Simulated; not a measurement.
All-electron atom: the dubnium ion Db2+ in [Rn] 5f14 6d2 7p1 (not the ground configuration). All-electron calculation, scalar-relativistic Kohn-Sham, r2SCAN, spin-polarised, spherical densities, finite nucleus; open shells are filled with parallel spins first (spin-orbit coupling, left out, can overturn this in heavy ions); meta-GGA in the generalised Kohn-Sham scheme; Fermi nuclear charge, rms radius 5.96 fm (estimated from 0.836 A^(1/3) + 0.57 fm). Program: a radial shooting solver on a logarithmic mesh with Libxc functionals.

Radial electron density D(r) = 4 pi r^2 rho(r):

```
   r/bohr * D(r) (the largest magnitude, 215, reaches the edge; | marks zero)
 0.001064 |            *
 0.001465 |                *
 0.002018 |                      *
 0.002779 |                             *
 0.003827 |                                   *
  0.00527 |                                       *
 0.007257 |                                        *
 0.009994 |                                    *
  0.01376 |                                  *
  0.01895 |                                      *
   0.0261 |                                                 *
  0.03594 |                                                      *
   0.0495 |                                              *
  0.06817 |                                            *
  0.09313 |                                                     *
   0.1282 |                                             *
   0.1766 |                                   *
   0.2432 |                                        *
   0.3349 |                         *
   0.4613 |              *
   0.6352 |              *
   0.8748 |        *
    1.205 |    *
    1.659 | *
    2.285 |*
    3.146 *
    4.333 *
    5.967 *
    8.217 *
```

D(r) has 5 maxima, at r = 0.00633, 0.0345, 0.0993, 0.236, 0.546 bohr, and minima at 0.0138, 0.0614, 0.171, 0.465 bohr, inside which lie 1.79, 10.66, 30.32, 63.02 electrons.

Timing: the calculation behind this took 0.39 s of wall time on one thread (processor not recorded).
